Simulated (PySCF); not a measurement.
Start geometry of `C(C[S][AlH2])#C` from a GFN2-xTB structure with every atom displaced at random (by about 0.01 Å) (Å):
```
atom  x, y, z in Å
C1    -0.682    1.313    0.288
C2    -0.972    0.159    0.125
C3    -0.960   -1.250   -0.109
S4     0.892   -1.705   -0.364
Al5    1.497    0.398   -0.108
H6    -0.804    2.378    0.457
H7    -1.478   -1.533   -0.998
H8    -1.290   -1.806    0.752
H9     1.784    1.225   -1.352
H10    2.063    0.801    1.288
```

Task: What comes out of this run: PBE0-D3(BJ)/def2-SVP geometry optimisation, gas phase (PySCF)?

Result: 
```
atom  x, y, z in Å
C1    -0.6128    1.3447    0.4447
C2    -0.8900    0.1680    0.2731
C3    -0.9886   -1.2524   -0.0068
S4     0.6677   -1.7447   -0.6538
Al5    1.4573    0.3711   -0.3086
H6    -0.5079    2.4010    0.6289
H7    -1.7702   -1.4469   -0.7572
H8    -1.2329   -1.8141    0.9081
H9     1.6351    1.3062   -1.5820
H10    2.3050    0.6248    1.0123
```

The energy falls by 0.246 eV over 11 energy and gradient evaluations, the largest force component goes from 0.0549 to 3.3e-04 Eh/bohr, and the atoms move by 0.076 Å rms after alignment. The bond that changes most is S4–Al5 (ends: sulfur bonded to Al and C; aluminium bonded to S and 2 H), which lengthens by 0.082 Å. Bonds longer at the end by more than 0.005 Å: 7 of 9; shorter: 2. Among the angles that change most is C2–C1–H6, from 159.5° to 172.3°. Rotational constants go from 4436, 3431, 2015 to 4506, 3312, 1992 MHz. The orientation of the end geometry is arbitrary; only internal coordinates are fixed.

The run used 103 basis functions and 74 SCF cycles in all.

Whether it is a minimum is left open (no frequencies). One conformer, not necessarily the lowest.

Time and hardware: the PBE0-D3(BJ)/def2-SVP geometry optimisation behind this (10 atoms in its input) took 44 s of wall time on one thread of Arm Neoverse V1, with a peak memory of 0.42 GiB. The host was shared, so the time is rough.
